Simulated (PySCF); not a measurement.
C4H10OSi, SMILES CCC(=O)[SiH2]C. Atoms are numbered in the order given.

```xyz
16

C      0.1320    -2.9324     0.0000
C     -0.6840    -1.6551     0.0000
C      0.1485    -0.3933     0.0000
O      1.3607    -0.4259     0.0000
Si    -0.7204     1.3457     0.0000
C      0.6259     2.6417     0.0000
H      0.7846    -2.9805     0.8836
H     -0.5181    -3.8191     0.0000
H      0.7846    -2.9805    -0.8836
H     -1.3597    -1.5967     0.8739
H     -1.3597    -1.5967    -0.8739
H     -1.6040     1.4408     1.2066
H     -1.6040     1.4408    -1.2066
H      1.2637     2.5161    -0.8876
H      0.2146     3.6619     0.0000
H      1.2637     2.5161     0.8876
```
Charge 0, spin multiplicity 1.

Coordinates come from a PBE0-D3(BJ)/def2-SVP optimisation. A frequency run showed that this geometry is not a minimum. This is a generated structure with no PubChem entry under its InChIKey; it may be hypothetical. One conformer was computed; it need not be the lowest.

Level of theory: HF/def2-TZVP run with PySCF.

ESP charges are fitted to the potential on shells at 1.4 to 2.0 van der Waals radii. Atomic charges (e):

| atom | Mulliken | ESP fit | meta-Löwdin |
|---|---|---|---|
| C1 | -0.28 | -0.39 | -0.27 |
| C2 | -0.16 | 0.21 | -0.19 |
| C3 | 0.14 | 0.36 | 0.22 |
| O4 | -0.43 | -0.51 | -0.48 |
| Si5 | 0.40 | 0.57 | 0.74 |
| C6 | -0.49 | -0.60 | -0.56 |
| H7 | 0.11 | 0.11 | 0.10 |
| H8 | 0.11 | 0.09 | 0.09 |
| H9 | 0.11 | 0.11 | 0.10 |
| H10 | 0.11 | -0.03 | 0.10 |
| H11 | 0.11 | -0.03 | 0.10 |
| H12 | -0.05 | -0.17 | -0.14 |
| H13 | -0.05 | -0.17 | -0.14 |
| H14 | 0.13 | 0.15 | 0.12 |
| H15 | 0.12 | 0.16 | 0.11 |
| H16 | 0.13 | 0.15 | 0.12 |

Computed Mayer and Wiberg (Löwdin basis) orders of the bonds:
| bond | Mayer | Wiberg |
|---|---|---|
| C1–C2 | 0.98 | 1.28 |
| C2–C3 | 0.95 | 1.23 |
| C3–O4 | 1.92 | 2.65 |
| C3–Si5 | 0.93 | 0.96 |
| Si5–C6 | 0.99 | 1.22 |
| C1–H7 | 0.98 | 0.91 |
| C1–H8 | 0.99 | 0.91 |
| C1–H9 | 0.98 | 0.91 |
| C2–H10 | 0.97 | 0.84 |
| C2–H11 | 0.97 | 0.84 |
| Si5–H12 | 0.98 | 0.93 |
| Si5–H13 | 0.98 | 0.93 |
| C6–H14 | 0.96 | 0.90 |
| C6–H15 | 0.96 | 0.91 |
| C6–H16 | 0.96 | 0.90 |
